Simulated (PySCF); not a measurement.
## Distorted geometries of [Nd(MeCOO)]2+

[Nd(MeCOO)]2+ (singlet in the valence; each metal's 4f electrons, 3 of them, lie in its core potential, out of spins and levels). PySCF 2.14.0, RKS BP86, Nd lcecp-1-SVP with ECP49, O def2-SVP, C def2-SVP, H def2-SVP; non-relativistic Hamiltonian with scalar-relativistic core potentials where named; density fitting; no spin-orbit coupling. Relaxed geometry:

```xyz
8

Nd    0.0177    0.0000   -0.5704
O     1.0926    0.0000    1.3158
O    -1.1056    0.0000    1.2944
C    -0.0162    0.0000    2.0383
C    -0.0291    0.0000    3.4983
H    -1.0598    0.0000    3.8979
H     0.5501   -0.8811    3.8684
H     0.5501    0.8811    3.8684
```

Q: Order these distorted geometries by energy above the relaxed one, lowest first.
A.
```xyz
8

Nd    0.0239    0.0030   -0.5465
O     1.0242   -0.0080    1.3284
O    -1.1565   -0.0733    1.2707
C     0.0432    0.0088    2.0045
C    -0.0241    0.0051    3.4706
H    -1.0530    0.0428    3.9292
H     0.5771   -0.8856    3.8750
H     0.5651    0.9072    3.8794
```
B.
```xyz
8

Nd    0.0093    0.0090   -0.5495
O     1.0902   -0.0254    1.3190
O    -1.1176    0.0120    1.2731
C    -0.0058    0.0027    2.0366
C    -0.0477    0.0096    3.4948
H    -1.0774    0.0062    3.9143
H     0.5330   -0.9134    3.8494
H     0.6158    0.8993    3.8735
```
C.
```xyz
8

Nd    0.0071    0.0355   -0.6321
O     1.0927    0.0377    1.3210
O    -1.1265   -0.0140    1.3010
C     0.0230   -0.0060    2.0576
C    -0.0080   -0.0109    3.4710
H    -1.0428   -0.0034    3.9703
H     0.5198   -0.8570    3.8492
H     0.5346    0.8180    3.8731
```

A: B (0.08 eV), C (0.29 eV), A (0.62 eV).

Q: Which forces (eV/Å) act in the one that lies 0.62 eV up?

A: 
```
Nd  -1.18 -0.08 -1.01
O    6.87  0.18 -2.94
O    1.78  0.35 -0.03
C   -7.73 -0.66  4.17
C    0.61  0.51  1.20
H    0.49 -0.18 -0.60
H   -0.47  0.62 -0.37
H   -0.37 -0.73 -0.42
```
Forces carry noise of the integration grid, about 0.01 to 0.03 eV/Å.

An lcecp potential fixes the number of 4f electrons, so in runs with it no electron can move into or out of that shell.

Timing: 4 timed runs behind this (inputs of 8 atoms) took 8 to 58 s of wall time each, on 2 threads of Arm Neoverse N1. The hosts were shared, so the times are rough.
